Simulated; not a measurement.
Reaction: CH5Ge (SMILES [CH2][GeH3], doublet) → CH5Ge (SMILES [CH3][GeH2], doublet)
Each species at its own B3LYP-D3(BJ)/def2-TZVP minimum.

Quantity: isomerisation energy (electronic), in kcal/mol. UHF or UKS for unpaired electrons; spin-orbit terms are left out. Cores are frozen in correlated methods (noble-gas shells, and filled d and f shells in the p block). No relativity. CBS(X,Y): correlation extrapolated as X^-3, Hartree-Fock from the larger set. A bracket is a step between two methods taken in the basis named. Double hybrids freeze cores in their MP2 part.

CCSD(T)/CBS(cc-pVTZ,cc-pVQZ) + [CCSDT(Q) - CCSD(T)]/cc-pVTZ gives -19.9 kcal/mol.

What does PBE/def2-TZVPD give here, and how do the other levels compare?

PBE gives -21.0 kcal/mol, 1.1 kcal/mol below it. Differences of the others: r2SCAN/def2-TZVPD 2.2; B3LYP/def2-TZVPD 0.8; wB97M-V/def2-TZVPD -0.5; B2PLYP/def2-TZVPD 0.3; CCSD(T)/CBS(cc-pVTZ,cc-pVQZ) -0.1 kcal/mol.
